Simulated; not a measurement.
A set of 12 reactions (hydrogenolysis), with CCSD(T)/CBS values in kJ/mol:

| reaction | ΔE |
| --- | --- |
| `[OH][Ga]1[O][SiH2][S]1` + H₂ → `[O]1[SiH2][S][GaH]1` + H₂O | 21.7 |
| `C[O][Mg][S]C` + H₂ → `C[S][MgH]` + CH₃OH | 104.4 |
| `O[CH2][InH][OH]` + H₂ → `[OH][InH2]` + CH₃OH | -39.8 |
| `C/C(Cl)=C\[SiH3]` + H₂ → `C=C(C)Cl` + SiH₄ | -19.8 |
| `COCCN` + H₂ → `CCOC` + NH₃ | -98.8 |
| `CC1=[N+](C)[In-]([Cl])([Cl])[N]1C` + H₂ → `C/C=N/C` + `C[NH][In]([Cl])[Cl]` | 88.1 |
| `O[SiH2]C(O)Br` + H₂ → `OC[SiH2]O` + HBr | -43.0 |
| `COCBCl` + H₂ → `BCOC` + HCl | 75.5 |
| `[SiH3][SiH2]SS` + H₂ → `[SiH3]SS` + SiH₄ | -17.0 |
| `C[O][Mg][S]C` + H₂ → `C[O][MgH]` + CH₃SH | 94.9 |
| `C=[CH][In]([CH3])[F]` + H₂ → `C=[CH][InH][CH3]` + H–F | 72.9 |
| `NC[CH2][SbH2]` + H₂ → `[CH3][SbH2]` + CH₃NH₂ | -52.9 |

Calculated with an electronic-structure code (gas phase, PBE0-D4/def2-TZVP geometries, no zero-point term in ΔE). CCSD(T)/CBS adds triple-zeta CCSD(T) − MP2 to the extrapolated MP2 energy (def2 sets, frozen cores). This one scheme is used for every species. Double bonds are as drawn, so ΔE can hold a change between cis and trans. DFT in def2-TZVPP. HSE06 is defined as in plane-wave codes. def2 core potentials past Kr. For Br, Ga, In, Mg, Sb outer-core shells are correlated without core-valence functions, which leaves a few kJ/mol of doubt a bond. Scalar relativity is left out up to krypton. One conformer a species, not always the lowest.

(1) Give the mean, mean absolute and largest difference (level minus CCSD(T)/CBS, kJ/mol) for: BLYP-D4, r2SCANh-D4, r2SCAN0-D4, HSE06-D4, ωB97X-V, PBE-QIDH, revPBE, LC-ωPBE, CCSD(T)/def2-SVP, MP2/def2-TZVPP, SCS-MP2/def2-TZVPP, CCSD/def2-TZVPP, SCS-MP2/def2-QZVPP, CCSD/CBS(def2). (Estimate.)

The largest T1 diagnostic in the set is 0.017, for `[OH][InH2]` (customary mark 0.02).

CCSD(T)/CBS is a level of theory with its own doubt, and the functionals carry their triple-zeta basis error, so these figures describe this set and don't rank the functionals.

Results:

(1) The calculation gave: 
| level | mean | mean absolute | largest |
| --- | --- | --- | --- |
| BLYP-D4 | 2.6 | 6.7 | 14.4 |
| r2SCANh-D4 | 1.2 | 3.5 | 5.8 |
| r2SCAN0-D4 | -1.6 | 3.2 | -7.6 |
| HSE06-D4 | -3.1 | 5.1 | -17.1 |
| ωB97X-V | -4.1 | 4.9 | -12.2 |
| PBE-QIDH | -4.0 | 4.4 | -10.8 |
| revPBE | -7.4 | 9.2 | -34.1 |
| LC-ωPBE | -9.3 | 9.3 | -17.1 |
| CCSD(T)/def2-SVP | -2.5 | 10.1 | -19.1 |
| MP2/def2-TZVPP | 3.8 | 4.8 | 10.4 |
| SCS-MP2/def2-TZVPP | -2.5 | 3.8 | -10.8 |
| CCSD/def2-TZVPP | -8.9 | 8.9 | -12.9 |
| SCS-MP2/def2-QZVPP | -0.7 | 2.9 | -8.5 |
| CCSD/CBS(def2) | -5.5 | 5.5 | -9.6 |

Wall-clock times of runs on species here (2 to 18 atoms): BLYP-D4/def2-TZVPP single point (34 runs), 0.1 to 4.1 s each on 2 to 4 threads, plus one NVIDIA H100 GPU for one of the runs; r2SCAN0-D4/def2-TZVPP single point (34 runs), 0.15 to 11 s each on 2 to 4 threads, plus one NVIDIA H100 GPU for one of the runs; CCSD(T)/def2-QZVPP single point (11 runs), 0.15 to 87 s each on 2 to 4 threads, plus one NVIDIA H100 GPU for 2 of the runs; PBE0-D4/def2-TZVP vibrational analysis (33 runs), 0.15 s to 5.2 min each on 2 to 4 threads. They ran on various AMD EPYC, Arm Neoverse and Intel Xeon processors (where recorded). Some hosts and some GPUs were shared, so the times are rough. The program was a development build.
